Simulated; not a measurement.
Problem. The mean radii <r> (bohr) of the occupied orbitals of an atom or ion are listed with their occupations. All-electron calculation, scalar-relativistic Kohn-Sham, PBEsol, spin-unpolarised, spherical densities, finite nucleus; Fermi nuclear charge, rms radius of each element as measured or else 0.836 A^(1/3) + 0.57 fm. Program: a radial shooting solver on a logarithmic mesh with Libxc functionals.

orbital  occ.       <r>
1s          2  0.009812
2s          2   0.04120
2p          6   0.04156
3s          2    0.1076
3p          6    0.1173
3d         10    0.1083
4s          2    0.2295
4p          6    0.2578
4d         10    0.2663
4f         14    0.2528
5s          2    0.4530
5p          6    0.5246
5d         10    0.5921
6s          2    0.9270
5f         14    0.7095
6p          6     1.166
7s          2     2.452
6d         10     1.751

Name the element and its charge.

Solution. Z = 112, copernicium, charge 0: Cn in [Rn] 5f14 6d10 7s2. The 1s radius gives Z: for a bare nucleus <r> = (2 gamma + 1)/(2Z) with gamma = sqrt(1 - (Z/c)^2), 0.009609 bohr for Z = 112, and screening makes it slightly larger (0.009812 here). The occupations add up to 112, and the charge is Z minus that.

Cost: the run behind this took 0.27 s of wall time on one thread (processor not recorded).
